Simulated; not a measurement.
Species: Re III. Configuration: [Xe] 4f14 5d5. All-electron calculation, Dirac Kohn-Sham, HCTH/407, spin-unpolarised, spherical densities, finite nucleus; open shells fill j = l - 1/2 first; Fermi nuclear charge, rms radius 5.3698 fm. Program: a radial shooting solver on a logarithmic mesh with Libxc functionals.

Radial electron density D(r) = 4 pi r^2 rho(r):

```
   r/bohr * D(r) (the largest magnitude, 138, reaches the edge; | marks zero)
 0.001961 |        *
 0.002283 |          *
 0.002658 |            *
 0.003095 |               *
 0.003632 |                  *
 0.004228 |                      *
 0.004922 |                          *
  0.00573 |                              *
  0.00667 |                                 *
 0.007765 |                                     *
  0.00904 |                                       *
  0.01061 |                                         *
  0.01235 |                                          *
  0.01438 |                                         *
  0.01674 |                                        *
  0.01949 |                                      *
  0.02268 |                                     *
  0.02641 |                                     *
  0.03099 |                                        *
  0.03608 |                                            *
    0.042 |                                                 *
  0.04889 |                                                     *
  0.05692 |                                                      *
  0.06627 |                                                    *
  0.07714 |                                               *
  0.09053 |                                           *
   0.1054 |                                          *
   0.1227 |                                             *
   0.1428 |                                                 *
   0.1663 |                                                 *
   0.1936 |                                           *
   0.2254 |                                 *
   0.2645 |                          *
   0.3079 |                          *
   0.3584 |                             *
   0.4172 |                              *
   0.4857 |                           *
   0.5655 |                     *
   0.6583 |              *
   0.7725 |         *
   0.8994 |       *
    1.047 |      *
    1.219 |    *
    1.419 |   *
    1.652 |  *
    1.923 | *
    2.257 |*
    2.627 *
    3.058 *
    3.561 *
    4.145 *
    4.826 *
    5.618 *
    6.592 *
```

D(r) has 4 maxima, at r = 0.0124, 0.0556, 0.155, 0.407 bohr, and minima at 0.0240, 0.0997, 0.289 bohr, inside which lie 2.02, 11.08, 29.95 electrons.

The calculation behind this took 0.18 s (wall time) on one thread (processor not recorded).
